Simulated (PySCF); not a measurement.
Compound: C2H6O2Si.
Numbering: `[CH2:1]=[CH:2][SiH:3]([OH:4])[OH:5]` (hydrogens: H6, H7 on C1; H8 on C2; H9 on Si3; H10 on O4; H11 on O5)

Cartesian coordinates in Å at the PBE0-D3(BJ)/def2-SVP level; atoms count from 1:
```
atom  x, y, z in Å
C1     1.5939    0.9354   -0.1519
C2     1.0703   -0.2943   -0.0885
Si3   -0.7562   -0.5496    0.1051
O4    -1.5469    0.9159    0.1892
O5    -1.2860   -1.3542   -1.2416
H6     0.9545    1.8241   -0.0999
H7     2.6695    1.1120   -0.2654
H8     1.7438   -1.1591   -0.1478
H9    -1.0671   -1.3289    1.3468
H10   -1.6643    1.2902    1.0664
H11   -2.2305   -1.5293   -1.2875
```

The closed-shell ground state was solved at several levels (PySCF, density fitting, gas phase, non-relativistic).

```tsv
level	basis functions	HOMO (eV)	LUMO (eV)	gap (eV)	dipole (D)
PBE0/pcSseg-1	122	-8.02	-0.46	7.56	1.89
B3LYP/def2-SVPD	158	-7.84	-0.84	7.00	1.72
```

Estimate the row for mPW1PW91/pcSseg-2, a basis of 271 functions; the other rows only guide the guess.

HOMO -8.07 eV, LUMO -0.64 eV, gap 7.43 eV, dipole 1.76 D.

Over all these levels, which gives the widest orbital gap and which the narrowest?

PBE0/pcSseg-1 (global hybrid, 25 % exact exchange) has the widest, 7.56 eV, and B3LYP/def2-SVPD (global hybrid, 20 % exact exchange) the narrowest, 7.00 eV. Functional and basis both differ between the two, so the spread mixes both effects.

How far do the dipole and the HOMO energy spread over the levels?

The dipole runs from 1.72 to 1.89 D (mean 1.79 D) and the HOMO from -8.07 to -7.84 eV.

One conformer stands for the species.

Wall-clock times with 11 atoms in the input: PBE0/pcSseg-1 NMR shielding, 13 s; mPW1PW91/pcSseg-2 NMR shielding, 43 s; TDDFT B3LYP/def2-SVPD, 80 s. They ran on one thread (processor not recorded). The times give a sense of scale, and aren't a controlled comparison.
